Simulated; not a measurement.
All-electron atom: U3+ in [Rn] 5f2.75 7p0.25 (fractional occupations, a model configuration). Method: scalar-relativistic Kohn-Sham, PBE, spin-unpolarised, spherical densities, finite nucleus; Fermi nuclear charge, rms radius 5.8571 fm; computed with a radial shooting solver on a logarithmic mesh with Libxc functionals.

Radial electron density D(r) = 4 pi r^2 rho(r):

r (bohr),D(r) (e/bohr)
0.002677,69.49
0.003686,92.43
0.005076,114.7
0.006991,129.9
0.009627,132.0
0.01315,122.8
0.01811,117.0
0.02494,135.1
0.03435,170.3
0.0473,177.6
0.06514,148.6
0.08899,151.9
0.1226,173.4
0.1688,126.9
0.2324,110.4
0.3201,121.2
0.4408,66.43
0.607,40.51
0.8293,30.99
1.142,15.93
1.573,9.460
2.166,3.898
2.983,0.7249
4.107,0.1264
5.611,0.03144
7.728,0.002291

D(r) has 4 maxima, at r = 0.00861, 0.0423, 0.119, 0.293 bohr, and minima at 0.0173, 0.0746, 0.209 bohr, inside which lie 1.84, 10.82, 30.18 electrons.

Run time: the run behind this took 0.23 s on one thread (processor not recorded).
